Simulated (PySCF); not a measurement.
A series of related molecules.

All values: B3LYP/def2-SVPD (PySCF) at GFN2-xTB geometries, gas phase, one conformer each. Core orbitals are frozen in the response; Δα² is half the sum of the squared differences of the principal polarisabilities.

Problem. Rank by HOMO energy, lowest first.
A. `N#C[C@@H]1CO[SiH2]C(=O)C1`
B. `N#C[C@@H]1C=C[SiH2]OC1`
C. `N#C[Si@H]1CC[SiH2]OC1`
D. `N#C[C@H]1CC[SiH2]SC1`
E. `N#C[C@@H]1CO[SiH2]CC1=O`
F. `N#C[C@H]1CC[SiH2]O[SiH2]1`

Solution. B (-8.08 eV), F (-7.93 eV), E (-7.71 eV), C (-7.58 eV), A (-7.09 eV), D (-6.93 eV).

Problem. Rank by polarisability anisotropy Δα, lowest first.
A. `[N:1]#[C:2][C@H:3]1[CH2:4][CH2:5][SiH2:6][S:7][CH2:8]1` with C2–C3–C4–C5 -167°, C3–C4–C5–Si6 -61°, C4–C5–Si6–S7 51°, C5–Si6–S7–C8 -46°
B. `[N:1]#[C:2][Si@H:3]1[CH2:4][CH2:5][SiH2:6][O:7][CH2:8]1` with C2–Si3–C4–C5 168°, Si3–C4–C5–Si6 -56°, C4–C5–Si6–O7 49°, C5–Si6–O7–C8 -47°
C. `[N:1]#[C:2][C@H:3]1[CH2:4][CH2:5][CH2:6][O:7][CH2:8]1` with C2–C3–C4–C5 176°, C3–C4–C5–C6 -54°, C4–C5–C6–O7 58°, C5–C6–O7–C8 -61°
D. `[N:1]#[C:2][C@H:3]1[CH2:4][CH2:5][SiH2:6][O:7][SiH2:8]1` with C2–C3–C4–C5 57°, C3–C4–C5–Si6 67°, C4–C5–Si6–O7 -34°, C5–Si6–O7–Si8 6°
E. `[N:1]#[C:2][C@H:3]1[CH2:4][O:5][SiH2:6][CH2:7][SiH2:8]1` with C2–C3–C4–O5 -176°, C3–C4–O5–Si6 -63°, C4–O5–Si6–C7 47°, O5–Si6–C7–Si8 -36°
F. `[N:1]#[C:2][C@@H:3]1[CH:4]=[CH:5][SiH2:6][O:7][CH2:8]1` with C2–C3–C4–C5 -157°, C4–C5–Si6–O7 6°, C5–Si6–O7–C8 21°, Si6–O7–C8–C3 -54°

Solution. D (1.86 Å³), C (4.08 Å³), B (5.23 Å³), E (5.53 Å³), A (5.92 Å³), F (6.53 Å³).

Problem. Rank by mean static polarisability, lowest first.
A. `N#C[C@H]1CC[SiH2]OC1`
B. `N#C[C@H]1CCCOC1`
C. `C1C[SiH2]SC[C@H]1C#N`
D. `N#C[C@H]1CC[SiH2]O[SiH2]1`
E. `O1[SiH2]C(=O)C[C@H](C#N)C1`
F. `N#C[Si@H]1CC[SiH2]OC1`

Solution. B (11.27 Å³), A (12.92 Å³), E (13.33 Å³), D (14.39 Å³), F (14.96 Å³), C (15.65 Å³).

All values together:

| SMILES | change | formula | μ (D) | HOMO (eV) | LUMO (eV) | α (Å³) | Δα (Å³) | electrons | α per electron (Å³) |
| --- | --- | --- | --- | --- | --- | --- | --- | --- | --- |
| N#C[C@H]1CC[SiH2]OC1 | parent | C5H9NOSi | 3.56 | -7.99 | -0.18 | 12.92 | 4.90 | 68 | 0.190 |
| N#C[C@H]1CC[SiH2]O[SiH2]1 | C replaced by Si | C4H9NOSi2 | 3.78 | -7.93 | -0.52 | 14.39 | 1.86 | 76 | 0.189 |
| N#C[C@@H]1CO[SiH2]CC1=O | CH2 replaced by C=O | C5H7NO2Si | 2.34 | -7.71 | -1.72 | 13.01 | 1.96 | 74 | 0.176 |
| N#C[C@H]1CO[SiH2]C[SiH2]1 | C replaced by Si | C4H9NOSi2 | 4.21 | -8.13 | -0.39 | 15.05 | 5.53 | 76 | 0.198 |
| N#C[C@@H]1CO[SiH2]C(=O)C1 | CH2 replaced by C=O | C5H7NO2Si | 2.75 | -7.09 | -2.13 | 13.33 | 5.44 | 74 | 0.180 |
| N#C[C@H]1CC[SiH2]SC1 | O replaced by S | C5H9NSSi | 3.66 | -6.93 | -0.37 | 15.65 | 5.92 | 76 | 0.206 |
| N#C[C@@H]1C=C[SiH2]OC1 | C-C bond made double | C5H7NOSi | 3.31 | -8.08 | -1.24 | 12.81 | 6.53 | 66 | 0.194 |
| N#C[Si@H]1CC[SiH2]OC1 | C replaced by Si | C4H9NOSi2 | 3.40 | -7.58 | -0.78 | 14.96 | 5.23 | 76 | 0.197 |
| N#C[C@H]1CCCOC1 | Si replaced by C | C6H9NO | 3.85 | -7.67 | 0.14 | 11.27 | 4.08 | 60 | 0.188 |
| N#CC1=CC[SiH2]OC1 | C-C bond made double | C5H7NOSi | 4.47 | -7.52 | -1.73 | 13.32 | 7.09 | 66 | 0.202 |

Conformers: `[N:1]#[C:2][C@H:3]1[CH2:4][CH2:5][SiH2:6][O:7][CH2:8]1` with C2–C3–C4–C5 -169°, C3–C4–C5–Si6 -54°, C4–C5–Si6–O7 36°, C5–Si6–O7–C8 -35°; `[N:1]#[C:2][C@H:3]1[CH2:4][CH2:5][SiH2:6][O:7][SiH2:8]1` with C2–C3–C4–C5 57°, C3–C4–C5–Si6 67°, C4–C5–Si6–O7 -34°, C5–Si6–O7–Si8 6°; `[N:1]#[C:2][C@@H:3]1[CH2:4][O:5][SiH2:6][CH2:7][C:8]1=[O:9]` with C2–C3–C4–O5 -65°, C3–C4–O5–Si6 -45°, C4–O5–Si6–C7 34°, O5–Si6–C7–C8 -39°; `[N:1]#[C:2][C@H:3]1[CH2:4][O:5][SiH2:6][CH2:7][SiH2:8]1` with C2–C3–C4–O5 -176°, C3–C4–O5–Si6 -63°, C4–O5–Si6–C7 47°, O5–Si6–C7–Si8 -36°; `[N:1]#[C:2][C@@H:3]1[CH2:4][O:5][SiH2:6][C:7](=[O:8])[CH2:9]1` with C2–C3–C4–O5 175°, C3–C4–O5–Si6 45°, C4–O5–Si6–C7 -23°, O5–Si6–C7–O8 -159°; `[N:1]#[C:2][C@H:3]1[CH2:4][CH2:5][SiH2:6][S:7][CH2:8]1` with C2–C3–C4–C5 -167°, C3–C4–C5–Si6 -61°, C4–C5–Si6–S7 51°, C5–Si6–S7–C8 -46°; `[N:1]#[C:2][C@@H:3]1[CH:4]=[CH:5][SiH2:6][O:7][CH2:8]1` with C2–C3–C4–C5 -157°, C4–C5–Si6–O7 6°, C5–Si6–O7–C8 21°, Si6–O7–C8–C3 -54°; `[N:1]#[C:2][Si@H:3]1[CH2:4][CH2:5][SiH2:6][O:7][CH2:8]1` with C2–Si3–C4–C5 168°, Si3–C4–C5–Si6 -56°, C4–C5–Si6–O7 49°, C5–Si6–O7–C8 -47°; `[N:1]#[C:2][C@H:3]1[CH2:4][CH2:5][CH2:6][O:7][CH2:8]1` with C2–C3–C4–C5 176°, C3–C4–C5–C6 -54°, C4–C5–C6–O7 58°, C5–C6–O7–C8 -61°; `[N:1]#[C:2][C:3]1=[CH:4][CH2:5][SiH2:6][O:7][CH2:8]1` with C3–C4–C5–Si6 42°, C4–C5–Si6–O7 -42°, C5–Si6–O7–C8 9°, Si6–O7–C8–C3 29°.

Problem. Give the shifts from the parent, `N#C[C@H]1CC[SiH2]OC1`.

Solution. 
| SMILES | change in μ (D) | change in HOMO (eV) | change in LUMO (eV) | change in mean α (Å³) |
| --- | --- | --- | --- | --- |
| N#C[C@H]1CC[SiH2]O[SiH2]1 | +0.22 | +0.06 | -0.34 | +1.47 |
| N#C[C@@H]1CO[SiH2]CC1=O | -1.22 | +0.28 | -1.54 | +0.09 |
| N#C[C@H]1CO[SiH2]C[SiH2]1 | +0.65 | -0.14 | -0.21 | +2.13 |
| N#C[C@@H]1CO[SiH2]C(=O)C1 | -0.81 | +0.90 | -1.95 | +0.41 |
| N#C[C@H]1CC[SiH2]SC1 | +0.10 | +1.06 | -0.19 | +2.73 |
| N#C[C@@H]1C=C[SiH2]OC1 | -0.25 | -0.09 | -1.06 | -0.11 |
| N#C[Si@H]1CC[SiH2]OC1 | -0.16 | +0.41 | -0.60 | +2.04 |
| N#C[C@H]1CCCOC1 | +0.29 | +0.32 | +0.32 | -1.65 |
| N#CC1=CC[SiH2]OC1 | +0.91 | +0.47 | -1.55 | +0.40 |

Problem. How closely does the mean polarisability follow the number of electrons in this set?

Solution. The correlation coefficient is 0.86; α per electron runs from 0.176 to 0.206 Å³.

Run times: 10 timed runs behind this (TDDFT B3LYP/def2-SVPD; inputs of 15 to 17 atoms) needed 49 s to 2.8 min of wall time each (median 2.2 min), on one thread of Arm Neoverse V1 or Intel Xeon at 2.5 GHz. The hosts were shared with other jobs, which can slow a run.
